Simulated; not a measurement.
Reading a saddle point

A first-order saddle point of CH13FOSi4Zn, singlet, PBE0-D4/def2-TZVP, with one imaginary mode of 1098i cm⁻¹:

Zn1  (-0.829, 0.768, 1.720)
C2  (-1.649, 1.088, 3.630)
O3  (0.387, -0.090, 0.750)
Si4  (0.702, -0.452, -0.815)
Si5  (-0.691, 0.683, -2.331)
Si6  (0.397, -2.748, -1.203)
Si7  (2.920, 0.092, -1.354)
H8  (-2.108, 1.754, 2.504)
F9  (-2.259, 2.142, 1.371)
H10  (-1.933, 0.059, 3.858)
H11  (-0.721, 1.344, 4.146)
H12  (-2.421, 1.717, 4.087)
H13  (-0.386, 0.243, -3.720)
H14  (-0.501, 2.159, -2.248)
H15  (-2.125, 0.390, -2.047)
H16  (0.689, -3.066, -2.629)
H17  (-1.009, -3.152, -0.915)
H18  (1.294, -3.572, -0.345)
H19  (3.184, -0.265, -2.776)
H20  (3.171, 1.551, -1.184)
H21  (3.888, -0.647, -0.497)
(Å)

Basis: def2-TZVPP and def2-QZVPP; cores frozen in the correlated methods. The 3s and 3p shells of Cu and Zn are frozen; filled d shells are correlated. Extrapolation: Hartree–Fock as exp(−7.88 √X), correlation as X^−2.97.

Problem. Which contacts change along the imaginary mode, and what lies on either side? (Judge from chemistry; the calculation decides.)

Solution. Computed: The step is CH₁₂OSi₄Zn ([CH3][Zn][O][Si]([SiH3])([SiH3])[SiH3]) + HF → ZnSi₄H₉OF ([F][Zn][O][Si]([SiH3])([SiH3])[SiH3]) + CH₄, with the molecules in contact on both sides. Shortening one way: Zn1–F9, C2–H8; lengthening the same way: Zn1–C2, H8–F9.
```
  pair  one side (Å)  saddle (Å)  other side (Å)
Zn1–F9          2.47        2.01            1.74
 C2–H8          4.22        1.39            1.09
Zn1–C2          1.92        2.10            2.90
 H8–F9          0.94        1.21            2.58
```

Problem. Which side is lower, and how far does the saddle lie above each? (An estimate is asked for; the value comes from the calculation.)

Solution. By the calculation: The side with Zn1–F9, C2–H8 short is lower by 12.48 kcal/mol; the saddle lies 34.79 kcal/mol above it and 22.31 kcal/mol above the other (CCSD(T) at an estimated basis limit (MP2 extrapolated from triple and quadruple zeta, plus CCSD(T) − MP2 in triple zeta); electronic energies).

No T1 diagnostic of these runs exceeds 0.016.

Labels in which every atom is bracketed show which atoms are joined, not bond orders.

For scale, one of the runs: CCSD(T)/def2-TZVPP, 507 basis functions, launched by `dft run in.yaml --threads 4 --pin off --events-out ev --progress --plain --max-ram 66560MiB --backend cuda --devices 0, --max-vram 37GiB`. Time: 82 s of wall clock on 4 CPU threads of an AMD EPYC 7R13 and a share of one NVIDIA H100; the host was shared. Peak host memory: 1.4 GiB.
